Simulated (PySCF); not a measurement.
Dipole response of Th (thorium, neutral)

[Rn] 6d2 7s2, high-spin 3F determinant. All numbers are calculated (PySCF 2.14, the spin-free X2C one-electron Hamiltonian (Gaussian nucleus), in ANO-RCC-VTZP (9s8p6d4f2g1h, 120 functions)). Coupled (time-dependent) response in atomic units; α is the mean over directions. The basis has no added diffuse functions, which lowers α and C₆.

```
method  mean α (bohr³)  C₆ (like pair)  S(−4)
   UHF           173.1            3267  10920
```

S(−4) is the Cauchy moment in α(ω) = α(0) + S(−4) ω² + …

Reference α: 217 ± 54 bohr³ (recommended; Schwerdtfeger and Nagle, table of static dipole polarizabilities (2023 update)).

Spin-orbit coupling is absent.

α(iu) at UHF:

```json
{"u (hartree)": "0", "α(iu) (bohr³)": "173.1"}
{"u (hartree)": "0.0500", "α(iu) (bohr³)": "151.0"}
{"u (hartree)": "0.100", "α(iu) (bohr³)": "112.0"}
{"u (hartree)": "0.200", "α(iu) (bohr³)": "59.39"}
{"u (hartree)": "0.300", "α(iu) (bohr³)": "36.38"}
{"u (hartree)": "0.500", "α(iu) (bohr³)": "19.34"}
{"u (hartree)": "0.750", "α(iu) (bohr³)": "11.91"}
{"u (hartree)": "1.00", "α(iu) (bohr³)": "8.376"}
{"u (hartree)": "1.50", "α(iu) (bohr³)": "4.930"}
{"u (hartree)": "2.00", "α(iu) (bohr³)": "3.302"}
{"u (hartree)": "3.00", "α(iu) (bohr³)": "1.833"}
{"u (hartree)": "5.00", "α(iu) (bohr³)": "0.8357"}
```

A single London oscillator, α(iu) = α/(1 + u²/ω²), gives C₆ = (3/4) ω α². Matching the computed C₆ needs ω = 4 × 3267 / (3 × 173.1²) = 0.145 hartree.

Spin-orbit coupling, absent here, splits the open shell strongly.
